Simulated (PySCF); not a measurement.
PySCF input (TPSSh/def2-TZVPD):

```python
from pyscf import gto, scf, dft

mol = gto.M(
    atom='''
    C     1.69085264   -0.46144252   -0.53549595
    C     0.84940803    0.22496867    0.23837609
    C    -0.46663568    0.63470500   -0.25273746
    O    -1.55451460   -0.26660527    0.53497634
    H     1.43006190   -0.75902949   -1.54498677
    H     2.68197121   -0.72519755   -0.19068164
    H     1.13147052    0.54232096    1.23510990
    H    -0.65591085    0.42426682   -1.30099558
    H    -0.80136117    1.62178434    0.05099306
    H    -1.31389592   -1.21243209    0.52772379
    H    -2.47796867   -0.14825773    0.24217057
    ''',
    basis='def2-tzvpd',
    charge=1,
    spin=0,
    verbose=4,
)

mf = dft.RKS(mol, xc='tpssh').density_fit(auxbasis='def2-universal-jkfit')
mf.grids.level = 3
mf.conv_tol = 1e-9
mf.max_cycle = 100
mf.max_memory = 1500
mf.kernel()
if not mf.converged:
    mf = mf.newton()
    mf.kernel(mf.make_rdm1())
mf.analyze()
```

Output:

```
PySCF version 2.14.0

[INPUT] verbose = 4
[INPUT] num. atoms = 11
[INPUT] num. electrons = 32
[INPUT] charge = 1
[INPUT] spin (= nelec alpha-beta = 2S) = 0
[INPUT] symmetry False subgroup None
[INPUT] Mole.unit = angstrom
[INPUT] Symbol           X                Y                Z      unit          X                Y                Z       unit  Magmom
[INPUT]  1 C      1.690852640000  -0.461442520000  -0.535495950000 AA    3.195248406598  -0.871999985029  -1.011940686314 Bohr   0.0
[INPUT]  2 C      0.849408030000   0.224968670000   0.238376090000 AA    1.605148544706   0.425129172908   0.450465524745 Bohr   0.0
[INPUT]  3 C     -0.466635680000   0.634705000000  -0.252737460000 AA   -0.881813635150   1.199418619892  -0.477604580818 Bohr   0.0
[INPUT]  4 O     -1.554514600000  -0.266605270000   0.534976340000 AA   -2.937606850638  -0.503810943666   1.010958765722 Bohr   0.0
[INPUT]  5 H      1.430061900000  -0.759029490000  -1.544986770000 AA    2.702425332175  -1.434357856568  -2.919601861376 Bohr   0.0
[INPUT]  6 H      2.681971210000  -0.725197550000  -0.190681640000 AA    5.068191060868  -1.370424755706  -0.360336076583 Bohr   0.0
[INPUT]  7 H      1.131470520000   0.542320960000   1.235109900000 AA    2.138169400819   1.024838086011   2.334019444739 Bohr   0.0
[INPUT]  8 H     -0.655910850000   0.424266820000  -1.300995580000 AA   -1.239491868631   0.801748093540  -2.458525335470 Bohr   0.0
[INPUT]  9 H     -0.801361170000   1.621784340000   0.050993060000 AA   -1.514353138161   3.064728235709   0.096362917654 Bohr   0.0
[INPUT] 10 H     -1.313895920000  -1.212432090000   0.527723790000 AA   -2.482903444983  -2.291164594734   0.997253432517 Bohr   0.0
[INPUT] 11 H     -2.477968670000  -0.148257730000   0.242170570000 AA   -4.682682131553  -0.280166505550   0.457636052730 Bohr   0.0

nuclear repulsion = 123.322243352184
number of shells = 88
number of NR pGTOs = 288
number of NR cGTOs = 214
basis = def2-tzvpd
ecp = {}

******** <class 'pyscf.df.df_jk.DFRKS'> ********
method = DFRKS
initial guess = minao
damping factor = 0
level_shift factor = 0
DIIS = <class 'pyscf.scf.diis.CDIIS'>
diis_start_cycle = 1
diis_space = 8
diis_damp = 0
SCF conv_tol = 1e-09
SCF conv_tol_grad = None
SCF max_cycles = 100
direct_scf = False
XC library pyscf.dft.libxc version 7.1.2
    S. Lehtola, C. Steigemann, M. J. T. Oliveira, and M. A. L. Marques,  SoftwareX 7, 1–5 (2018)
XC functionals = tpssh
    V. N. Staroverov, G. E. Scuseria, J. Tao, and J. P. Perdew,  J. Chem. Phys. 119, 12129 (2003)
radial grids:
    Treutler-Ahlrichs [JCP 102, 346 (1995); DOI:10.1063/1.469408] (M4) radial grids

becke partition: Becke, JCP 88, 2547 (1988); DOI:10.1063/1.454033
pruning grids: <function nwchem_prune>
grids dens level: 3
symmetrized grids: False
atomic radii adjust function: <function treutler_atomic_radii_adjust>
small_rho_cutoff = 0
Set gradient conv threshold to 3.16228e-05
Initial guess from minao.
tot grids = 125096
******** <class 'pyscf.df.df.DF'> ********
auxbasis = def2-universal-jkfit
[...]
cycle= 10 E= -193.51731005884  delta_E= -8.75e-10  |g|= 1.07e-05  |ddm|= 0.000127
  HOMO = -0.46452084591321  LUMO = -0.25354986038667  gap/eV = 5.74081
Extra cycle  E= -193.517310058832  delta_E= 8.24e-12  |g|= 1.32e-05  |ddm|= 3.2e-05
converged SCF energy = -193.517310058832
**** SCF Summaries ****
Total Energy =                        -193.517310058831754
Nuclear Repulsion Energy =             123.322243352184316
One-electron Energy =                 -498.002404074468984
Two-electron Energy =                  181.162850663452900
Two-electron Coulomb Energy =          208.372152402041536
DFT Exchange-Correlation Energy =      -27.209301738588621
HOMO-LUMO gap [eV] =                     5.740812926182514
**** MO energy ****
MO #1   energy= -19.3893455930735  occ= 2
MO #2   energy= -10.404135152921   occ= 2
MO #3   energy= -10.3113390239836  occ= 2
MO #4   energy= -10.3096660206507  occ= 2
MO #5   energy= -1.32085956287956  occ= 2
MO #6   energy= -0.98923477310986  occ= 2
MO #7   energy= -0.887750074276163 occ= 2
MO #8   energy= -0.832093834541748 occ= 2
MO #9   energy= -0.7488817424478   occ= 2
MO #10  energy= -0.72468169957385  occ= 2
MO #11  energy= -0.666458617052825 occ= 2
MO #12  energy= -0.642475904082161 occ= 2
MO #13  energy= -0.600520216553743 occ= 2
MO #14  energy= -0.569303112190468 occ= 2
MO #15  energy= -0.537783088926087 occ= 2
MO #16  energy= -0.46452084591321  occ= 2
MO #17  energy= -0.25354986038667  occ= 0
MO #18  energy= -0.191535469743318 occ= 0
MO #19  energy= -0.150580764017325 occ= 0
MO #20  energy= -0.14195463519438  occ= 0
MO #21  energy= -0.119384763130067 occ= 0
MO #22  energy= -0.115748241047459 occ= 0
MO #23  energy= -0.0911474523950979 occ= 0
MO #24  energy= -0.0771604411221775 occ= 0
MO #25  energy= -0.0701767330767696 occ= 0
MO #26  energy= -0.056376487849596 occ= 0
MO #27  energy= -0.0536091611129504 occ= 0
MO #28  energy= -0.0384271477475716 occ= 0
MO #29  energy= -0.0231341326246274 occ= 0
MO #30  energy= -0.0148077273043645 occ= 0
MO #31  energy= -0.00459208648134779 occ= 0
MO #32  energy= 0.0050715096741672 occ= 0
MO #33  energy= 0.0197997942524387 occ= 0
MO #34  energy= 0.0273917657658234 occ= 0
MO #35  energy= 0.0421233141154534 occ= 0
MO #36  energy= 0.0502966464952846 occ= 0
MO #37  energy= 0.0544596100701999 occ= 0
MO #38  energy= 0.0678389757575224 occ= 0
MO #39  energy= 0.0762302349777824 occ= 0
MO #40  energy= 0.0934110485957724 occ= 0
MO #41  energy= 0.0950115612535322 occ= 0
MO #42  energy= 0.0995569231388327 occ= 0
MO #43  energy= 0.105659563159824  occ= 0
MO #44  energy= 0.108438439595157  occ= 0
MO #45  energy= 0.116319366546118  occ= 0
MO #46  energy= 0.127083663488584  occ= 0
MO #47  energy= 0.136554783155026  occ= 0
MO #48  energy= 0.145988279295658  occ= 0
MO #49  energy= 0.155716461434428  occ= 0
MO #50  energy= 0.160535184680244  occ= 0
MO #51  energy= 0.170199129679648  occ= 0
MO #52  energy= 0.188309165662704  occ= 0
MO #53  energy= 0.191014257735904  occ= 0
MO #54  energy= 0.194476210984371  occ= 0
MO #55  energy= 0.205248483790823  occ= 0
MO #56  energy= 0.216277349102915  occ= 0
MO #57  energy= 0.221589701509908  occ= 0
MO #58  energy= 0.223979894829459  occ= 0
MO #59  energy= 0.23179046265765   occ= 0
MO #60  energy= 0.245114273946708  occ= 0
MO #61  energy= 0.24907478463537   occ= 0
MO #62  energy= 0.259823099698136  occ= 0
MO #63  energy= 0.265348164710225  occ= 0
MO #64  energy= 0.273796165775535  occ= 0
MO #65  energy= 0.287211285041502  occ= 0
MO #66  energy= 0.293666707399808  occ= 0
MO #67  energy= 0.301736480163687  occ= 0
MO #68  energy= 0.311076228702627  occ= 0
MO #69  energy= 0.33241307475788   occ= 0
MO #70  energy= 0.335757303016249  occ= 0
MO #71  energy= 0.345445097286754  occ= 0
MO #72  energy= 0.36868675587671   occ= 0
MO #73  energy= 0.382214425957828  occ= 0
MO #74  energy= 0.386219072485153  occ= 0
MO #75  energy= 0.398781257383984  occ= 0
MO #76  energy= 0.412310254680663  occ= 0
MO #77  energy= 0.427662808693649  occ= 0
MO #78  energy= 0.44188428858011   occ= 0
MO #79  energy= 0.459013572348222  occ= 0
MO #80  energy= 0.485414721124174  occ= 0
MO #81  energy= 0.494780274713133  occ= 0
MO #82  energy= 0.502983101063625  occ= 0
MO #83  energy= 0.515237390204932  occ= 0
MO #84  energy= 0.52488022942857   occ= 0
MO #85  energy= 0.53284815779676   occ= 0
MO #86  energy= 0.534499088674572  occ= 0
MO #87  energy= 0.539184752612751  occ= 0
MO #88  energy= 0.56880804397452   occ= 0
MO #89  energy= 0.580305206448517  occ= 0
MO #90  energy= 0.594323218223628  occ= 0
MO #91  energy= 0.60548262903287   occ= 0
MO #92  energy= 0.621417821478936  occ= 0
MO #93  energy= 0.63346916047655   occ= 0
MO #94  energy= 0.650628463577285  occ= 0
MO #95  energy= 0.693090355340341  occ= 0
MO #96  energy= 0.702201805546039  occ= 0
MO #97  energy= 0.730165319463384  occ= 0
MO #98  energy= 0.749934191499552  occ= 0
MO #99  energy= 0.788971005986248  occ= 0
MO #100 energy= 0.81805998871702   occ= 0
MO #101 energy= 0.829551284877108  occ= 0
MO #102 energy= 0.881314429022915  occ= 0
MO #103 energy= 0.919861824940504  occ= 0
MO #104 energy= 0.925170920476464  occ= 0
MO #105 energy= 0.957939069706626  occ= 0
MO #106 energy= 1.00653025604452   occ= 0
MO #107 energy= 1.03185677688264   occ= 0
[...]
```

It need not be the lowest isomer of its formula.
